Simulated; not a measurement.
`[CH3][AlH][SiH2]S` + `CCBS` → `CC[BH][AlH][CH3]` + `S[SiH2]S`  (redistribution)

Calculated with an electronic-structure code (gas phase, PBE0-D4/def2-TZVP geometries, no zero-point term in ΔE). CCSD(T)/CBS is the MP2 limit (def2-TZVPP, def2-QZVPP) plus CCSD(T) − MP2 in def2-TZVPP, frozen cores. This one scheme is used for every species. DFT in def2-TZVPP. One conformer a species, not always the lowest.

**Question.** Is it downhill or uphill in electronic energy at CCSD(T)/CBS, and by how much? (Best estimate.)

**Answer.** The calculation gave: Uphill: ΔE = +19.7 kcal/mol.

**Question.** What do these levels give: ωB97X-V, B2PLYP, PBE, r2SCAN, PBE0, HF/def2-TZVPP, CCSD/def2-TZVPP, CCSD(T)/def2-TZVPP, HF/def2-QZVPP, MP2/def2-QZVPP, HF/CBS(def2), CCSD/CBS(def2)? (An estimate is asked.)

**Answer.** The calculation gave: ωB97X-V 19.9, B2PLYP 20.6, PBE 22.3, r2SCAN 21.2, PBE0 21.6, HF/def2-TZVPP 18.7, CCSD/def2-TZVPP 20.1, CCSD(T)/def2-TZVPP 20.6, HF/def2-QZVPP 18.4, MP2/def2-QZVPP 19.5, HF/CBS(def2) 18.4, CCSD/CBS(def2) 19.2 kcal/mol.

Largest T1 diagnostic among the species: 0.012.

In def2-TZVPP, CCSD(T) changes the Hartree–Fock value by +1.9 kcal/mol (the triples alone add +0.5 kcal/mol) and MP2 changes it by +1.5 kcal/mol.

Wall-clock times of runs on species here (7 to 15 atoms): PBE0-D4/def2-TZVPP single point (4 runs), 2.8 to 4.3 s each on 2 to 4 threads; PBE0-D4/def2-TZVP vibrational analysis (2 runs), 75 s to 4.3 min each on 2 threads. The processor was Arm Neoverse V1 (where recorded). Some hosts were shared with other jobs. The program was a development build.
